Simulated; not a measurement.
Consider the ligand exchange at a B–Se bond: `FB(Cl)[SeH]` + `OC(F)(F)F` → `FB(Cl)OC(F)(F)F` + H₂Se.

Calculated with an electronic-structure code (gas phase, PBE0-D4/def2-TZVP geometries, no zero-point term in ΔE). CBS: MP2 limit from def2 TZ/QZ plus the TZ coupled-cluster correction, frozen cores. DFT in def2-TZVPP. B3LYP here is the variant with VWN-RPA as its local correlation; programs differ in this. For Se outer-core shells are correlated without core-valence functions, which leaves a few kJ/mol of doubt a bond. Scalar relativity is left out up to krypton. Each species was taken in one conformer, which may not be the lowest.

`FB(Cl)[SeH]`:

```xyz
5

F     1.817   -0.057   -0.425
B     0.513   -0.139   -0.264
Cl   -0.397   -1.195   -1.320
Se   -0.285    0.927    1.142
H    -1.648    0.463    0.867
```

`OC(F)(F)F`:

Z-matrix (Å, degrees):
```
C
F 1 1.340
F 1 1.319 2 108.6
O 1 1.341 2 112.3 3 -120.0
F 1 1.340 2 106.5 3 116.8
H 4 0.964 1 109.1 2 -59.9
```

`FB(Cl)OC(F)(F)F`:

```xyz
8

F    -1.722   -0.774    0.015
B    -1.041   -0.012   -0.808
Cl   -1.741    0.513   -2.307
O     0.231    0.392   -0.519
C     0.892    0.052    0.617
F     1.035   -1.265    0.722
F     0.256    0.489    1.700
F     2.089    0.605    0.580
```

H₂Se:

Cartesian coordinates in Å:
```
Se -0.051 -0.655 -0.190
H 0.821 0.081 0.731
H -0.770 0.575 -0.541
```

```
             level  ΔE (kJ/mol)  difference from CCSD(T)/CBS
            PBE-D4        -33.4                          9.1
         r2SCAN-D4        -43.1                         -0.6
          B3LYP-D4        -47.4                         -4.9
          BHLYP-D4        -53.1                        -10.6
               PBE        -32.8                          9.7
              BLYP        -43.0                         -0.5
     CCSD/def2-SVP        -63.1                        -20.6
     HF/def2-QZVPP        -65.2                        -22.7
SCS-MP2/def2-QZVPP        -43.0                         -0.5
    CCSD/CBS(def2)        -45.7                         -3.2
       CCSD(T)/CBS        -42.5                            0
```

Largest T1 diagnostic among the species: 0.012.

At CCSD(T), def2-SVP lies −19.0 kJ/mol from the extrapolated value and def2-TZVPP −3.7 kJ/mol. From BLYP to BHLYP (50 % exact exchange), in def2-TZVPP and without D4, ΔE moves by −11.3 kJ/mol.

CCSD(T)/CBS has its own doubt, a few kJ/mol and more with outer-core shells, so smaller differences from it don't rank the levels.

Wall times of runs on species here (3 to 8 atoms): PBE-D4/def2-TZVPP single point (4 runs), 0.8 to 3.6 s each on 2 threads; BHLYP-D4/def2-TZVPP single point (4 runs), 0.55 to 5.5 s each on 2 threads; MP2/def2-QZVPP single point (2 runs), 2.5 to 11 s each on 2 threads, plus one NVIDIA H100 GPU for one of the runs; PBE0-D4/def2-TZVP vibrational analysis (4 runs), 4.5 s to 1.8 min each on 2 threads, plus one NVIDIA H100 GPU for one of the runs. The processor was AMD EPYC 7R13 (where recorded). Some hosts and some GPUs were shared, so the times are rough. The program was a development build.
